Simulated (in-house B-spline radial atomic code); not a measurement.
## Ionising Hs VI (Hs5+) with different functionals

Computed with an all-electron radial atomic-structure program (B-spline basis): scalar-relativistic (spin-free X2C) Hamiltonian, Fermi nucleus of rms radius 5.96664 fm, spin-polarised at highest spin, spherical fractional occupations for the functionals, and exact exchange of hybrids averaged over the configuration. The ionisation energy is the difference of two self-consistent energies, [Rn] 5f14 6d3 → [Rn] 5f14 6d2, without Breit or QED terms; ε is the level of the shell that loses the electron (its least bound occupied spin orbital). There is no spin-orbit coupling in this Hamiltonian.

```tsv
method	rung	ΔSCF (eV)	-ε(6d) (eV)
PBE0	global hybrid	63.92	59.27
B3LYP	global hybrid	63.91	58.87
TPSSh	global hybrid	63.81	58.16
BHandHLYP	global hybrid	63.71	60.71
r2SCAN0	global hybrid	64.02	59.43
B97-1	global hybrid	63.67	58.76
HSE06	range-separated hybrid	63.87	58.80
wB97X	range-separated hybrid	63.38	61.39
CAM-B3LYP	range-separated hybrid	63.86	60.66
LC-wPBE	range-separated hybrid	63.82	62.15
```

(1) Among the functionals, which spreads more, the ΔSCF values or the orbital energies?

(2) How do they compare with the NIST value?

## Answers

(1) The orbital energies: ΔSCF values span about 0.64 eV and the orbital energies 3.99 eV; here energy differences depend much less on the functional than eigenvalues do.

(2) NIST lists 64.0 eV ± 0.5 (semi-empirical, ground level to ground level). Errors run from -0.62 to +0.02 eV; all lie within about twice that uncertainty, so the table can't rank the methods.

Time and hardware: 10 timed runs behind this took 0.82 to 5.8 s of wall time each (median 1.1 s), on one thread (processor not recorded).
